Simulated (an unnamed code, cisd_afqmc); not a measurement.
Reaction: Br2 (molecular bromine, SMILES BrBr) → 2 Br (doublet) (the Br-Br bond breaks)
Each species at its own B3LYP-D3(BJ)/def2-TZVP minimum (unnamed code).

Quantity: bond dissociation energy (enthalpy at 298 K, B3LYP-D3(BJ) rigid-rotor harmonic-oscillator terms), in kcal/mol. Open shells are spin-unrestricted; no spin-orbit coupling. Correlated methods leave the cores frozen (noble-gas shells, and filled d and f shells in the p block). No relativity. AFQMC is phaseless with a CISD trial state; ± is one standard error, without the phaseless bias. Outlying blocks are dropped, and bars are widened where a walk drifts. Over all cases where full CI ran beside it in this data, AFQMC minus full CI had a median of +0.1 mEh and passed +0.4 mEh in a tenth of the cases. CBS(X,Y): correlation extrapolated as X^-3, Hartree-Fock from the larger set (Q,5: extrapolated as (X+1)exp(-9√X)). A bracket is a step between two methods taken in the basis named. Spin-orbit terms, left out, reach several kcal/mol for Br and I, and more for heavier atoms.

From measured enthalpies of formation at 298 K: 46.1 kcal/mol (Active Thermochemical Tables 1.112 (ions: stationary electron), as tabulated in the package chemicals). The calculations leave out spin-orbit terms.

```
level                                                                                                  program  bond dissociation energy (kcal/mol)  error against that value
-----------------------------------------------------------------------------------------  -------------------  -----------------------------------  ------------------------
HF/cc-pVQZ                                                                                             unnamed                                 15.8                     -30.3
PBE/def2-TZVPD                                                                                         unnamed                                 57.8                      11.7
MP2/CBS(cc-pVTZ,cc-pVQZ)                                                                               unnamed                                 55.1                       9.0
CCSD/cc-pVQZ                                                                                           unnamed                                 46.0                      -0.1
CCSDT(Q)/cc-pVDZ                                                                                       unnamed                                 38.7                      -7.4
CCSDT(Q)/cc-pVQZ                                                                                       unnamed                                 50.1                       4.0
AFQMC/CISD/cc-pVDZ                                                                                  cisd_afqmc                           38.7 ± 0.2                      -7.4
AFQMC/CISD/cc-pVQZ                                                                                  cisd_afqmc                           50.4 ± 0.2                       4.3
CCSD(T)/CBS(cc-pVQZ,cc-pV5Z) + [AFQMC/CISD - CCSD(T)]/cc-pVTZ                             unnamed + cisd_afqmc                           52.8 ± 0.2                       6.7
CCSD(T)/CBS(cc-pVQZ,cc-pV5Z) + [CCSDT(Q) - CCSD(T)]/cc-pVQZ + [CCSDTQ - CCSDT(Q)]/cc-pVDZ              unnamed                                 52.6                       6.5
```

The highest level lies 6.5 kcal/mol above the measured value, mainly because spin-orbit coupling is left out: it lowers each of the two Br atoms and hardly affects closed-shell Br2. The near match of CCSD/cc-pVQZ is a cancellation: its incomplete basis and missing higher excitations weaken the bond by about as much.
